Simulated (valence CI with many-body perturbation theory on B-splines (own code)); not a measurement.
Mt³⁷⁺: calculated level list

Method: valence CI with perturbative core correlation (CI+MBPT): four valence electrons over a frozen Dirac-Fock core [Xe] 4f14, a basis of 9 s, 9 p, 10 d, 8 f, 5 g, 3 h, 1 i functions for each j, with the one-electron correlation potential Σ1, the two-electron term Σ2, the three-electron term Σ3, Breit, model QED; selected CI, second order for the rest (own B-spline code, finite nucleus).

No measured spectrum was set against this ion. As an estimate, large intervals hold to a few tenths of a per cent, small ones and those within an open d or f shell to about a per cent. The list stops below the first excitations out of the core. Only levels of the ground parity were solved; by the run's estimate the other parity begins above the list, which can be wrong where configurations are misplaced.

Levels 1 to 31 of 31, with energies above the lowest level, (5d3/2^4) J=0. "Leading %" is the weight of the configuration and term that name the level; weights of strongly mixed levels are sums over their largest components and can fall short. In the jj column 3d3/2^4 stands for four electrons in 3d with j = 3/2. Lifetimes count E1, E2, E3, M1 and M2 decay at the calculated energies, and are blank where another channel may lead or the interval is too uncertain; long ones can be off by a factor of two.

| No. | Configuration | Term | J | E (cm⁻¹) | Leading % | Lifetime | Leading jj | Second component |
| --- | --- | --- | --- | --- | --- | --- | --- | --- |
| 1 | 5d4 | 3P | 0 | 0 | 61 |  | 5d3/2^4 (99 %) | 24 % 5d4 5D |
| 2 | 5d4 | 5D | 1 | 248430 | 54 | 2.77 μs | 5d3/2^3 5d5/2 (99 %) | 46 % 5d4 3P |
| 3 | 5d4 | 3F | 4 | 280970 | 27 |  | 5d3/2^3 5d5/2 (99 %) | 26 % 5d4 1G |
| 4 | 5d4 | 5D | 2 | 287740 | 26 | 483 μs | 5d3/2^3 5d5/2 (98 %) | 20 % 5d4 1D |
| 5 | 5d4 | 3F | 3 | 295110 | 31 | 42.5 ms | 5d3/2^3 5d5/2 (98 %) | 20 % 5d4 3G |
| 6 | 5d4 | 5D | 2 | 518310 | 59 | 1.66 μs | 5d3/2^2 5d5/2^2 (98 %) | 14 % 5d4 3P |
| 7 | 5d4 | 5D | 0 | 519490 | 67 | 1.25 μs | 5d3/2^2 5d5/2^2 (99 %) | 24 % 5d4 1S |
| 8 | 5d4 | 3H | 4 | 528980 | 40 | 2.75 μs | 5d3/2^2 5d5/2^2 (99 %) | 32 % 5d4 5D |
| 9 | 5d4 | 5D | 3 | 531540 | 48 | 2.76 μs | 5d3/2^2 5d5/2^2 (98 %) | 27 % 5d4 3G |
| 10 | 5d4 | 3H | 5 | 543180 | 66 | 5.65 μs | 5d3/2^2 5d5/2^2 (100 %) | 34 % 5d4 3G |
| 11 | 5d4 | 1I | 6 | 552930 | 56 | 3.21 ms | 5d3/2^2 5d5/2^2 (100 %) | 44 % 5d4 3H |
| 12 | 5d4 | 3D | 1 | 553620 | 45 | 3.04 μs | 5d3/2^2 5d5/2^2 (98 %) | 38 % 5d4 3P |
| 13 | 5d4 | 3F | 3 | 560590 | 45 | 4.39 μs | 5d3/2^2 5d5/2^2 (99 %) | 23 % 5d4 3G |
| 14 | 5d4 | 3G | 4 | 565220 | 51 | 13.6 μs | 5d3/2^2 5d5/2^2 (99 %) | 41 % 5d4 1G |
| 15 | 5d4 | 3F | 2 | 567530 | 34 | 8.95 μs | 5d3/2^2 5d5/2^2 (99 %) | 29 % 5d4 3P |
| 16 | 5d4 | 3F | 2 | 598360 | 54 | 2.61 μs | 5d3/2^2 5d5/2^2 (99 %) | 28 % 5d4 3P |
| 17 | 5d4 | 3F | 4 | 610080 | 64 | 9.51 μs | 5d3/2^2 5d5/2^2 (99 %) | 30 % 5d4 1G |
| 18 | 5d4 | 1D | 2 | 641290 | 51 | 42.5 μs | 5d3/2^2 5d5/2^2 (98 %) | 24 % 5d4 3P |
| 19 | 5d4 | 1S | 0 | 683110 | 55 | 9.90 μs | 5d3/2^2 5d5/2^2 (96 %) | 44 % 5d4 3P |
| 20 | 5d4 | 5D | 4 | 800240 | 43 | 1.38 μs | 5d3/2 5d5/2^3 (99 %) | 23 % 5d4 3H |
| 21 | 5d4 | 3F | 3 | 802070 | 39 | 1.24 μs | 5d3/2 5d5/2^3 (99 %) | 36 % 5d4 5D |
| 22 | 5d4 | 3D | 1 | 814250 | 44 | 1.03 μs | 5d3/2 5d5/2^3 (99 %) | 30 % 5d4 3P |
| 23 | 5d4 | 3G | 5 | 820740 | 66 | 2.46 μs | 5d3/2 5d5/2^3 (100 %) | 34 % 5d4 3H |
| 24 | 5d4 | 3H | 6 | 823620 | 56 | 2.98 μs | 5d3/2 5d5/2^3 (100 %) | 44 % 5d4 1I |
| 25 | 5d4 | 3F | 2 | 837970 | 45 | 1.62 μs | 5d3/2 5d5/2^3 (98 %) | 36 % 5d4 3P |
| 26 | 5d4 | 3D | 3 | 843520 | 36 | 2.13 μs | 5d3/2 5d5/2^3 (99 %) | 28 % 5d4 1F |
| 27 | 5d4 | 1S | 0 | 860050 | 66 | 2.72 μs | 5d3/2 5d5/2^3 (95 %) | 28 % 5d4 3P |
| 28 | 5d4 | 3P | 1 | 876480 | 86 | 1.80 μs | 5d3/2 5d5/2^3 (99 %) | 11 % 5d4 3D |
| 29 | 5d4 | 3F | 3 | 878470 | 62 | 2.47 μs | 5d3/2 5d5/2^3 (100 %) | 34 % 5d4 1F |
| 30 | 5d4 | 1G | 4 | 881220 | 61 | 2.39 μs | 5d3/2 5d5/2^3 (99 %) | 25 % 5d4 3F |
| 31 | 5d4 | 1D | 2 | 887370 | 53 | 2.52 μs | 5d3/2 5d5/2^3 (96 %) | 27 % 5d4 3P |

The ionisation energy to 5d3 2D_3/2 of the next ion comes out as 1312.7 eV (NIST: 1311 ± 4 eV (theoretical)). All 31 levels together are meant to be complete up to 994660 cm⁻¹.

Timing: the run behind this took 2.1 min (wall time) on one thread of Arm Neoverse V2. The host was shared with other jobs, which can slow a run.
